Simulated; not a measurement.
# Nudged elastic band run: Cl$_{3}$FH$_{4}$NOTa

Input file:

```yaml
crystal:
  periodic: [false, false, false]
  atoms:
    - { symbol: Ta, position_ang: [-0.057486, 0.061239, 0.325267] }
    - { symbol: F, position_ang: [1.781909, 0.530272, 0.561944] }
    - { symbol: Cl, position_ang: [-0.449486, 0.523254, 2.596897] }
    - { symbol: Cl, position_ang: [0.371882, -0.241419, -1.988957] }
    - { symbol: "N", position_ang: [-0.995164, 1.724568, -0.143802] }
    - { symbol: H, position_ang: [-1.430608, 2.352442, 0.540339] }
    - { symbol: H, position_ang: [-1.1216, 2.072746, -1.099944] }
    - { symbol: Cl, position_ang: [-1.772108, -1.59191, 0.28577] }
    - { symbol: O, position_ang: [1.08856, -1.934992, 0.75435] }
    - { symbol: H, position_ang: [0.641697, -2.756759, 0.468954] }
    - { symbol: H, position_ang: [2.028203, -1.976841, 0.489183] }
basis:
  gaussian: { orbitals: def2-SVP }
hamiltonian:
  xc: pbe
neb:
  order_check: false
  images: 7
  f_tol: 0.05
  max_iterations: 60
  final_atoms:
    - { symbol: Ta, position_ang: [-0.02423343, 0.03766241, 0.12866237] }
    - { symbol: F, position_ang: [1.82118023, 0.50273891, 0.32281267] }
    - { symbol: Cl, position_ang: [-0.2839158, 0.31373067, 2.47213411] }
    - { symbol: Cl, position_ang: [0.26369926, -0.06852326, -2.20238022] }
    - { symbol: "N", position_ang: [-1.0021642, 1.72746639, -0.10121949] }
    - { symbol: H, position_ang: [-1.38748581, 2.28623245, 0.66730946] }
    - { symbol: H, position_ang: [-1.20477749, 2.15673439, -1.01034754] }
    - { symbol: Cl, position_ang: [-1.74122423, -1.61367678, 0.0729013] }
    - { symbol: O, position_ang: [1.12153862, -1.96367292, 0.52764063] }
    - { symbol: H, position_ang: [0.576964, -2.70341678, 0.8630267] }
    - { symbol: H, position_ang: [1.94621785, -1.91267546, 1.04946102] }
  initial_path:
    images:
      - { positions_ang: [[-0.057486, 0.061239, 0.325267], [1.781909, 0.530272, 0.561944], [-0.449486, 0.523254, 2.596897], [0.371882, -0.241419, -1.988957], [-0.995164, 1.724568, -0.143802], [-1.430608, 2.352442, 0.540339], [-1.1216, 2.072746, -1.099944], [-1.772108, -1.59191, 0.28577], [1.08856, -1.934992, 0.75435], [0.641697, -2.756759, 0.468954], [2.028203, -1.976841, 0.489183]] }
      - { positions_ang: [[-0.03935334, 0.04442215, 0.24329899], [1.90926504, 0.39373347, 0.45322346], [-0.36839852, 0.40561222, 2.56335145], [0.31771784, -0.19725017, -2.10869897], [-1.00952284, 1.76059927, -0.13484193], [-1.48790536, 2.30910244, 0.5811385], [-1.08353454, 2.17411574, -1.06774834], [-1.63659688, -1.72869914, 0.20867707], [0.98348322, -1.91231247, 0.87902338], [0.50944043, -2.72907138, 0.59953418], [1.99120396, -1.75765211, 0.5730432]] }
      - { positions_ang: [[-0.02122068, 0.02760529, 0.16133098], [2.03662107, 0.25719494, 0.34450293], [-0.28731105, 0.28797043, 2.5298059], [0.26355368, -0.15308134, -2.22844093], [-1.02388169, 1.79663053, -0.12588185], [-1.54520272, 2.26576288, 0.621938], [-1.04546908, 2.27548549, -1.03555268], [-1.50108576, -1.86548829, 0.13158414], [0.87840644, -1.88963294, 1.00369676], [0.37718386, -2.70138377, 0.73011436], [1.95420492, -1.53846323, 0.6569034]] }
      - { positions_ang: [[-0.00308802, 0.01078844, 0.07936297], [2.16397711, 0.12065642, 0.23578239], [-0.20622357, 0.17032865, 2.49626035], [0.20938952, -0.10891251, -2.3481829], [-1.03824053, 1.8326618, -0.11692178], [-1.60250009, 2.22242332, 0.6627375], [-1.00740361, 2.37685523, -1.00335702], [-1.36557464, -2.00227743, 0.0544912], [0.77332967, -1.86695341, 1.12837014], [0.24492729, -2.67369615, 0.86069454], [1.91720588, -1.31927434, 0.7407636]] }
      - { positions_ang: [[0.01504463, -0.00602841, -0.00260503], [2.29133315, -0.01588211, 0.12706185], [-0.12513609, 0.05268686, 2.4627148], [0.15522536, -0.06474369, -2.46792487], [-1.05259937, 1.86869306, -0.10796171], [-1.65979745, 2.17908376, 0.703537], [-0.96933815, 2.47822497, -0.97116136], [-1.23006353, -2.13906657, -0.02260173], [0.66825289, -1.84427389, 1.25304353], [0.11267072, -2.64600853, 0.99127472], [1.88020684, -1.10008545, 0.8246238]] }
      - { positions_ang: [[0.00522512, 0.00489429, 0.03021182], [2.17379492, 0.11377314, 0.17599956], [-0.16483102, 0.11794781, 2.46506963], [0.18234384, -0.06568858, -2.40153871], [-1.03999058, 1.83338639, -0.10627615], [-1.59171954, 2.20587093, 0.69448011], [-1.02819799, 2.39785232, -0.9809579], [-1.3578537, -2.00771912, 0.00127403], [0.78157432, -1.87412364, 1.0716928], [0.22874404, -2.6603606, 0.95921271], [1.89670959, -1.30323296, 0.88083311]] }
      - { positions_ang: [[-0.0045944, 0.015817, 0.06302867], [2.05625669, 0.2434284, 0.22493726], [-0.20452594, 0.18320876, 2.46742445], [0.20946231, -0.06663347, -2.33515254], [-1.02738179, 1.79807973, -0.1045906], [-1.52364163, 2.2326581, 0.68542323], [-1.08705782, 2.31747968, -0.99075445], [-1.48564388, -1.87637168, 0.02514978], [0.89489575, -1.9039734, 0.89034208], [0.34481736, -2.67471266, 0.92715071], [1.91321234, -1.50638046, 0.93704241]] }
      - { positions_ang: [[-0.01441391, 0.0267397, 0.09584552], [1.93871846, 0.37308365, 0.27387497], [-0.24422087, 0.24846971, 2.46977928], [0.23658078, -0.06757837, -2.26876638], [-1.014773, 1.76277306, -0.10290504], [-1.45556372, 2.25944528, 0.67636634], [-1.14591766, 2.23710703, -1.000551], [-1.61343405, -1.74502423, 0.04902554], [1.00821719, -1.93382316, 0.70899135], [0.46089068, -2.68906472, 0.8950887], [1.9297151, -1.70952796, 0.99325171]] }
      - { positions_ang: [[-0.02423343, 0.03766241, 0.12866237], [1.82118023, 0.50273891, 0.32281267], [-0.2839158, 0.31373067, 2.47213411], [0.26369926, -0.06852326, -2.20238022], [-1.0021642, 1.72746639, -0.10121949], [-1.38748581, 2.28623245, 0.66730946], [-1.20477749, 2.15673439, -1.01034754], [-1.74122423, -1.61367678, 0.0729013], [1.12153862, -1.96367292, 0.52764063], [0.576964, -2.70341678, 0.8630267], [1.94621785, -1.91267546, 1.04946102]] }
```

Command:

```bash
$ dft run input.yaml --threads 4 --pin off --max-ram 5120MiB --backend cpu --events-out ev --progress --plain --runs-dir out
```

Output, in part (warnings, iteration lines, the closing report on the highest movable image, with atoms numbered from 0):

```
NEB end point (image 0): max|allowed force component| = 1.893e-2 eV/Å (the criterion of neb.relax_end_points is 1.000e-2)
NEB end point (image 8): max|allowed force component| = 9.315e-3 eV/Å (the criterion of neb.relax_end_points is 1.000e-2)
NEB iter   1: max|band force component| = 4.895e0 eV/Å  barrier→ = 5.6753 eV  barrier← = 5.6754 eV  Δτ_max = 0.2000 Å  (331 SCF iters)
NEB iter   2: max|band force component| = 3.414e0 eV/Å  barrier→ = 3.6606 eV  barrier← = 3.6606 eV  Δτ_max = 0.2000 Å  (260 SCF iters)
NEB iter   3: max|band force component| = 4.194e0 eV/Å  barrier→ = 1.7915 eV  barrier← = 1.7916 eV  Δτ_max = 0.0989 Å  (260 SCF iters)
NEB iter   4: max|band force component| = 1.607e0 eV/Å  barrier→ = 1.3245 eV  barrier← = 1.3246 eV  Δτ_max = 0.2000 Å  (258 SCF iters)
NEB iter   5: max|band force component| = 2.044e0 eV/Å  barrier→ = 0.8949 eV  barrier← = 0.8950 eV  Δτ_max = 0.0994 Å  (252 SCF iters)
NEB iter   6: max|band force component| = 1.378e0 eV/Å  barrier→ = 0.5992 eV  barrier← = 0.5993 eV  Δτ_max = 0.0998 Å  (252 SCF iters)
NEB iter   7: max|band force component| = 1.132e0 eV/Å  barrier→ = 0.4015 eV  barrier← = 0.4016 eV  Δτ_max = 0.1013 Å  (242 SCF iters)
NEB iter   8: max|band force component| = 7.989e-1 eV/Å  barrier→ = 0.2778 eV  barrier← = 0.2779 eV  Δτ_max = 0.0985 Å  (246 SCF iters)
NEB iter   9: max|band force component| = 1.019e0 eV/Å  barrier→ = 0.1820 eV  barrier← = 0.1820 eV  Δτ_max = 0.0498 Å  (240 SCF iters)
NEB iter  10: max|band force component| = 4.428e-1 eV/Å  barrier→ = 0.1565 eV  barrier← = 0.1566 eV  CI = image 4  Δτ_max = 0.1000 Å  (226 SCF iters)
NEB iter  11: max|band force component| = 2.732e-1 eV/Å  barrier→ = 0.0957 eV  barrier← = 0.0958 eV  CI = image 4  Δτ_max = 0.0988 Å  (231 SCF iters)
NEB iter  12: max|band force component| = 3.678e-1 eV/Å  barrier→ = 0.0622 eV  barrier← = 0.0623 eV  CI = image 4  Δτ_max = 0.0943 Å  (231 SCF iters)
NEB iter  13: max|band force component| = 1.886e-1 eV/Å  barrier→ = 0.0606 eV  barrier← = 0.0607 eV  CI = image 4  Δτ_max = 0.0468 Å  (225 SCF iters)
NEB iter  14: max|band force component| = 2.021e-1 eV/Å  barrier→ = 0.0417 eV  barrier← = 0.0418 eV  CI = image 4  Δτ_max = 0.0466 Å  (224 SCF iters)
NEB iter  15: max|band force component| = 1.476e-1 eV/Å  barrier→ = 0.0316 eV  barrier← = 0.0317 eV  CI = image 4  Δτ_max = 0.0916 Å  (228 SCF iters)
NEB iter  16: max|band force component| = 1.126e-1 eV/Å  barrier→ = 0.0154 eV  barrier← = 0.0155 eV  CI = image 4  Δτ_max = 0.0941 Å  (220 SCF iters)
NEB iter  17: max|band force component| = 2.752e-1 eV/Å  barrier→ = 0.0142 eV  barrier← = 0.0142 eV  CI = image 6  Δτ_max = 0.0468 Å  (221 SCF iters)
NEB iter  18: max|band force component| = 2.167e-1 eV/Å  barrier→ = 0.0129 eV  barrier← = 0.0129 eV  CI = image 6  Δτ_max = 0.0607 Å  (232 SCF iters)
NEB iter  19: max|band force component| = 7.062e-2 eV/Å  barrier→ = 0.0127 eV  barrier← = 0.0128 eV  CI = image 6  Δτ_max = 0.0160 Å  (221 SCF iters)
NEB iter  20: max|band force component| = 3.568e-2 eV/Å  barrier→ = 0.0127 eV  barrier← = 0.0127 eV  CI = image 6  Δτ_max = 0.0000 Å  (465 SCF iters)
Total energy: -45409.96487073 eV, -1668.7854290198 hartree
Atom 0 at    -0.048928     0.053429     0.222705 Å, force    -0.006759    -0.006033     0.000947 eV/Å
Atom 1 at     1.791001     0.520885     0.461548 Å, force     0.007296     0.000118     0.001503 eV/Å
Atom 2 at    -0.420647     0.452533     2.521949 Å, force    -0.000326    -0.000512    -0.001184 eV/Å
Atom 3 at     0.331811    -0.141592    -2.101207 Å, force     0.000928     0.002888    -0.000315 eV/Å
Atom 4 at    -1.003781     1.732280    -0.147478 Å, force    -0.002043     0.004442    -0.002616 eV/Å
Atom 5 at    -1.425217     2.329418     0.571728 Å, force     0.001041    -0.001187    -0.001584 eV/Å
Atom 6 at    -1.153079     2.118676    -1.085474 Å, force    -0.001027    -0.001146     0.001027 eV/Å
Atom 7 at    -1.761077    -1.601450     0.154747 Å, force     0.001948     0.000884     0.003212 eV/Å
Atom 8 at     1.081247    -1.918736     0.662042 Å, force     0.005258     0.003986     0.000012 eV/Å
Atom 9 at     0.653772    -2.794667     0.704562 Å, force     0.000983    -0.001772    -0.000364 eV/Å
Atom 10 at     2.040696    -1.988177     0.824879 Å, force    -0.007299    -0.001668    -0.000637 eV/Å
Dipole moment:     0.278251    -0.303597     0.084303 e Å
```

The run converged. A vibrational analysis at the climbing image gives one clearly imaginary mode, 211i cm⁻¹: a first-order saddle point.

Final band:

```csv
image,path coordinate (Å),energy (kcal/mol)
0,0.00,0.0
1,0.09,0.0
2,0.17,0.1
3,0.26,0.1
4,0.35,0.2
5,0.43,0.3
6,0.52,0.3
7,0.77,0.1
8,1.03,0.0
```

Time of the run: 5.6 min on 4 threads of Arm Neoverse V2 (shared host), peak memory 0.24 GiB.
